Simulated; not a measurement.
Reactions of `C[CH](C)[Sn][F]`.

Isolated molecules relaxed with PBE0-D4/def2-TZVP; ΔE leaves out vibrations. CBS: MP2 limit from def2 TZ/QZ plus the TZ coupled-cluster correction, frozen cores. This one scheme is used for every species. Elements past krypton have def2 core potentials. For Ga, Se, Sn outer-core shells are correlated without core-valence functions, which leaves a few kJ/mol of doubt a bond. Scalar relativity is left out up to krypton. One conformer a species, not always the lowest.

(1) Order these by ΔE at CCSD(T)/CBS, lowest first. (Best estimate.)
A. `C[CH](C)[Sn][F]` + NH₃ → `[NH2][Sn][F]` + `CCC`
B. `C[CH](C)[Sn][F]` + `C=COC(C)C` → `CC(C)[O][Sn][F]` + `C=CC(C)C`
C. `C[CH](C)[Sn][F]` + `NC[SeH]` → `C[Se]CN` + `C[CH2][Sn][F]`
D. `C[CH](C)[Sn][F]` + `CC(C)[SiH2]Cl` → `C[CH](C)[Sn][CH](C)C` + `F[SiH2]Cl`
E. `C[CH](C)[Sn][F]` + `C[O][ZnH]` → `C[O][Zn][CH3]` + `C[CH2][Sn][F]`
F. `C[CH](C)[Sn][F]` + `[SH][GaH][Cl]` → `C[S][GaH][Cl]` + `C[CH2][Sn][F]`

Largest T1 diagnostic: 0.017, for `[NH2][Sn][F]`.

Answers

(1) B (-146.2 kJ/mol), A (-88.4 kJ/mol), E (-32.4 kJ/mol), C (-14.2 kJ/mol), D (+3.2 kJ/mol), F (+11.5 kJ/mol).

Wall-clock times of runs on species here: PBE0-D4/def2-TZVP vibrational analysis (13 runs), 7.5 s to 3.6 min each. They ran on 2 to 4 threads of various AMD EPYC and Arm Neoverse processors (where recorded), plus one NVIDIA H100 GPU for 2 of the runs. Some shared hosts and GPUs; development build.
